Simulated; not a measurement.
`C[NH][GeH2][SiH3]` + `C#CO` → `C#C[O][GeH2][SiH3]` + CH₃NH₂  (ligand exchange at a Ge–N bond)

Isolated molecules relaxed with PBE0-D4/def2-TZVP; ΔE leaves out vibrations. CCSD(T)/CBS is the MP2 limit (def2-TZVPP, def2-QZVPP) plus CCSD(T) − MP2 in def2-TZVPP, frozen cores. This one scheme is used for every species. DFT in def2-TZVPP. For Ge outer-core shells are correlated without core-valence functions, which leaves a few kJ/mol of doubt a bond. Scalar relativity is left out up to krypton. Each species was taken in one conformer, which may not be the lowest.

`C[NH][GeH2][SiH3]`:

Z-matrix (Å, degrees):
```
C
N 1 1.450
H 1 1.100 2 115.0
H 1 1.094 2 110.1 3 121.9
H 1 1.094 2 109.5 3 -120.8
Ge 2 1.846 1 117.9 3 67.2
H 2 1.011 1 111.5 3 -65.1
Si 6 2.398 2 113.7 1 -58.6
H 6 1.542 2 106.0 1 62.3
H 6 1.540 2 106.5 1 179.4
H 8 1.489 6 110.0 2 -63.8
H 8 1.488 6 111.1 2 176.0
H 8 1.488 6 110.6 2 55.7
```

`C#CO`:

```xyz
5

C    -0.423   -0.465   -0.918
C     0.147   -0.074    0.060
O     0.817    0.295    1.113
H    -0.932   -0.807   -1.786
H     0.391    1.052    1.531
```

`C#C[O][GeH2][SiH3]`:

Cartesian coordinates in Å:
```
C 2.377 0.596 -0.522
C 1.299 0.849 -0.993
O 0.146 1.113 -1.490
Ge -1.319 0.381 -0.645
Si -0.506 -0.932 1.173
H 3.346 0.396 -0.136
H -2.163 1.605 -0.254
H -2.027 -0.399 -1.764
H 0.360 -2.022 0.669
H 0.204 -0.073 2.149
H -1.716 -1.515 1.814
```

CH₃NH₂:

Z-matrix (Å, degrees):
```
C
N 1 1.453
H 1 1.092 2 109.4
H 1 1.100 2 115.4 3 -121.6
H 1 1.092 2 109.4 3 116.8
H 2 1.012 1 110.6 3 62.6
H 2 1.012 1 110.6 3 -179.3
```

| level | ΔE (kJ/mol) |
| --- | --- |
| B2PLYP | -47.7 |
| PBE | -42.7 |
| CCSD/def2-TZVPP | -43.1 |
| MP2/def2-QZVPP | -45.4 |

Question: What does CCSD(T)/CBS give? (An estimate is asked.)

Answer: The calculation gave: -43.1 kJ/mol. The listed levels differ from it by -4.6, 0.4, 0.0, -2.3 kJ/mol.

Largest T1 diagnostic among the species: 0.013.

In def2-TZVPP, CCSD(T) changes the Hartree–Fock value by +7.8 kJ/mol (the triples alone add −0.2 kJ/mol) and MP2 changes it by +6.0 kJ/mol.

CCSD(T)/CBS has its own doubt, a few kJ/mol and more with outer-core shells, so smaller differences from it don't rank the levels.

Wall times of runs on species here (5 to 13 atoms): PBE0-D4/def2-TZVPP single point (4 runs), 0.45 to 4.6 s each on 2 to 4 threads; PBE0-D4/def2-TZVP relaxation (4 runs), 3.5 to 33 s each on 2 to 4 threads; MP2/def2-QZVPP single point (3 runs), 4.9 to 34 s each on 2 to 4 threads; PBE0-D4/def2-TZVP vibrational analysis (3 runs), 10 s to 4 min each on 2 to 4 threads; CCSD(T)/def2-QZVPP single point, 33 s on 4 threads; CCSD(T)/def2-TZVPP single point (4 runs), 2.7 s to 5.3 min each on 2 to 4 threads. They ran on various AMD EPYC and Arm Neoverse processors (where recorded). Some hosts were shared, so the times are rough. The program was a development build.
